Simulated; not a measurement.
Values are calculated unless marked as measured or tabulated.
Species: Tb+. Configuration: [Xe] 4f9 6s1 (the NIST ground configuration).

Code: a radial shooting solver on a logarithmic mesh with Libxc functionals. Model: scalar-relativistic Kohn-Sham, PBEsol, spin-polarised, spherical densities, point nucleus; open shells are filled with parallel spins first (spin-orbit coupling, left out, can overturn this in heavy ions).

Energy parts (Ry):
total: -23409.9234
kinetic: 25196.4746
electron-nucleus: -57193.1888
Hartree: 9090.7810
exchange-correlation: -503.9902

Orbitals (lengths in bohr, moments of r in powers of bohr; <r^-3> diverges for s and p1/2):
| orbital | occ. | eigenvalue (Ry) | <r^-3> | <r^2> |
|---|---|---|---|---|
| 1s up | 1 | -3810.666 | - | 0.0006318 |
| 1s down | 1 | -3810.665 | - | 0.0006318 |
| 2s up | 1 | -632.0634 | - | 0.009892 |
| 2s down | 1 | -632.0592 | - | 0.009892 |
| 2p up | 3 | -561.7349 | 12100 | 0.007990 |
| 2p down | 3 | -561.7318 | 12100 | 0.007989 |
| 3s up | 1 | -140.5635 | - | 0.06555 |
| 3s down | 1 | -140.4251 | - | 0.06548 |
| 3p up | 3 | -118.8788 | 2553 | 0.06578 |
| 3p down | 3 | -118.7411 | 2558 | 0.06569 |
| 3d up | 5 | -90.60618 | 343.2 | 0.05515 |
| 3d down | 5 | -90.50007 | 343.8 | 0.05504 |
| 4s up | 1 | -28.29867 | - | 0.3312 |
| 4s down | 1 | -27.99023 | - | 0.3312 |
| 4p up | 3 | -21.15965 | 571.3 | 0.3747 |
| 4p down | 3 | -20.85379 | 570.6 | 0.3749 |
| 4d up | 5 | -11.36599 | 64.12 | 0.4519 |
| 4d down | 5 | -11.06346 | 63.94 | 0.4532 |
| 4f up | 7 | -0.79202 | 8.357 | 1.070 |
| 4f down | 2 | -0.52809 | 7.976 | 1.246 |
| 5s up | 1 | -4.02765 | - | 1.965 |
| 5s down | 1 | -3.86378 | - | 2.007 |
| 5p up | 3 | -2.34543 | 74.00 | 2.778 |
| 5p down | 3 | -2.21989 | 70.68 | 2.848 |
| 6s up | 1 | -0.67396 | - | 15.37 |
| 6s down | 0 | -0.58764 | - | 15.60 |

The highest occupied level is 4f down at -7.185 eV. The configuration is held as typed, so some empty levels lie below it. Summed over all electrons, <r^2> = 54.78 bohr^2, which gives a Langevin (diamagnetic) susceptibility term of -43.4 x 10^-6 cm^3/mol.

Cost: the run behind this took 0.34 s of wall time on one thread (processor not recorded).
